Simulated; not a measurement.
Results of a calculation; reference values are marked as such.
All-electron atom: Sc I in [Ar] 3d1 4s2 (the NIST ground configuration).

Code: a radial shooting solver on a logarithmic mesh with Libxc functionals. Model: scalar-relativistic Kohn-Sham, Wu-Cohen GGA, spin-polarised, spherical densities, point nucleus; open shells are filled with parallel spins first.

Energy parts (hartree):
total: -763.71681
kinetic: 769.51255
electron-nucleus: -1814.74893
Hartree: 320.04991
exchange-correlation: -38.53034

Orbitals (lengths in bohr, moments of r in powers of bohr; r(max) is where P^2 peaks):
| orbital | occ. | eigenvalue (hartree) | r(max) | <r^4> |
|---|---|---|---|---|
| 1s up | 1 | -161.5290 | 0.04783 | 0.0001328 |
| 1s down | 1 | -161.5292 | 0.04783 | 0.0001328 |
| 2s up | 1 | -17.41902 | 0.2837 | 0.03464 |
| 2s down | 1 | -17.41103 | 0.2837 | 0.03458 |
| 2p up | 3 | -14.26901 | 0.2322 | 0.02844 |
| 2p down | 3 | -14.26279 | 0.2322 | 0.02837 |
| 3s up | 1 | -2.02898 | 0.9265 | 2.907 |
| 3s down | 1 | -2.00065 | 0.9261 | 2.901 |
| 3p up | 3 | -1.24550 | 0.9677 | 4.609 |
| 3p down | 3 | -1.21690 | 0.9670 | 4.613 |
| 3d up | 1 | -0.13045 | 1.097 | 62.55 |
| 3d down | 0 | -0.10452 | 1.098 | 82.02 |
| 4s up | 1 | -0.15928 | 3.085 | 387.4 |
| 4s down | 1 | -0.14743 | 3.162 | 437.0 |

The highest occupied level is 3d up at -3.550 eV. Summed over all electrons, <r^2> = 49.56 bohr^2, which gives a Langevin (diamagnetic) susceptibility term of -39.3 x 10^-6 cm^3/mol. For comparison, the ionisation energy in NIST's Atomic Spectra Database is 6.561 eV (measured). In exact Kohn-Sham theory the highest level is minus the ionisation energy, but local and semilocal functionals leave it too shallow, through self-interaction and a potential that decays too fast; potentials with the right tail come closer.

Time and hardware: the run behind this took 0.14 s on one thread (processor not recorded).
